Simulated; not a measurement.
Reactions of `C[CH2][Cd][OH]`.

Program: an electronic-structure code. Geometries: PBE0-D4/def2-TZVP. ΔE: electronic, gas phase. CBS: MP2 limit from def2 TZ/QZ plus the TZ coupled-cluster correction, frozen cores. This one scheme is used for every species. Functionals use def2-TZVPP. B3LYP here is the variant with VWN-RPA as its local correlation; programs differ in this. Elements past krypton have def2 core potentials. For Cd, Hf outer-core shells are correlated without core-valence functions, which leaves a few kJ/mol of doubt a bond. Each species was taken in one conformer, which may not be the lowest. Close contacts that the SMILES don't draw, and that count in the energies: H···Hf 2.70 Å in `C[S][Hf]([F])([F])[F]`.

```csv
reaction,CCSD(T)/CBS(def2) (kJ/mol)
`C[CH2][Cd][OH]` + `N[SiH2][AlH2]` → `CN[SiH2][AlH2]` + `[CH3][Cd][OH]`,28
`C[CH2][Cd][OH]` + HCl → `[OH][Cd][Cl]` + `CC`,?
`C[CH2][Cd][OH]` + CH₃SH → `C[S][Cd][OH]` + `CC`,-104
`C[CH2][Cd][OH]` + `[F][Hf]([F])([F])[SH]` → `C[S][Hf]([F])([F])[F]` + `[CH3][Cd][OH]`,-1
```

**Question.** Fill in the missing values. (An estimate is asked.)

**Answer.** The program gave: `C[CH2][Cd][OH]` + HCl → `[OH][Cd][Cl]` + `CC`: -143.0 kJ/mol.

Largest T1 diagnostic: 0.016, for `[F][Hf]([F])([F])[SH]`.

Wall times of runs on species here: CCSD(T)/def2-TZVPP single point (11 runs), 0.25 s to 3 min each. They ran on 2 to 4 threads of various AMD EPYC, Arm Neoverse and Intel Xeon processors (where recorded), plus one NVIDIA H100 GPU for one of the runs. Some shared hosts and GPUs; development build.
